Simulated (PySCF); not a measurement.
## SMILES COC(C)(C)CCO, C$_{6}$H$_{14}$O$_{2}$

Geometry:
```tsv
atom	x (Å)	y (Å)	z (Å)
C1	-0.879	1.511	-1.559
O2	-0.044	1.077	-0.515
C3	-0.348	-0.172	0.117
C4	-0.267	-1.341	-0.874
C5	-1.741	-0.148	0.763
C6	0.703	-0.315	1.238
C7	2.160	-0.274	0.767
O8	2.573	1.003	0.358
H9	-1.899	1.705	-1.216
H10	-0.907	0.800	-2.390
H11	-0.444	2.446	-1.911
H12	0.632	-1.271	-1.480
H13	-0.251	-2.281	-0.330
H14	-1.130	-1.347	-1.536
H15	-1.848	0.739	1.384
H16	-2.524	-0.146	0.009
H17	-1.870	-1.029	1.385
H18	0.560	0.506	1.943
H19	0.527	-1.255	1.762
H20	2.316	-1.004	-0.041
H21	2.814	-0.550	1.599
H22	1.854	1.367	-0.179
```

Theory: PySCF, GIAO B3LYP/pcSseg-1 magnetisability, rotational g tensor and spin-rotation constants, non-relativistic, gas phase. Geometry: GFN2-xTB.

(1) How diamagnetic is it, and how anisotropic?

(2) Split it along the inertial axes a, b, c into diamagnetic and paramagnetic parts about the centre of mass, with the quadrupole moment.

(3) And the rotational g tensor?

Answers

(1) Isotropic -1400 × 10⁻³⁰ J/T², or -84.3 × 10⁻⁶ cm³/mol; principal values -1481, -1403, -1317 × 10⁻³⁰ J/T², anisotropy 142 × 10⁻³⁰ J/T² (root of half the summed squared differences of the principal values). The susceptibility is in cgs units.

(2) 
| axis | χ (10⁻⁶ cm³/mol) | diamagnetic (10⁻⁶ cm³/mol) | paramagnetic (10⁻⁶ cm³/mol) | summed x² of all electrons (Å²) | quadrupole Θ (D Å) |
| --- | --- | --- | --- | --- | --- |
| a | -84.6 | -608.7 | 524.1 | 164.4 | -5.67 |
| b | -88.9 | -915.0 | 826.1 | 92.2 | +5.10 |
| c | -79.5 | -1088.4 | 1009.0 | 51.3 | +0.57 |

Anisotropies 2χaa − χbb − χcc = -0.8 and 2χbb − χaa − χcc = -13.8 × 10⁻⁶ cm³/mol. Θ is traceless in Buckingham's convention.

(3) 
| axis | rotational constant (GHz) | g | nuclear part | electronic part |
| --- | --- | --- | --- | --- |
| a | 2.6082 | -0.0066 | 0.6356 | -0.6422 |
| b | 1.5653 | -0.0055 | 0.6020 | -0.6074 |
| c | 1.2760 | -0.0085 | 0.5963 | -0.6048 |

Asymmetric top; isotopes 12C, 1H, 16O; no vibrational averaging.

Run time: the PySCF run behind this (22 atoms in its input) needed 48 s (wall time) on one thread of Arm Neoverse V2, with a peak memory of 1 GiB. The host was shared with other jobs.
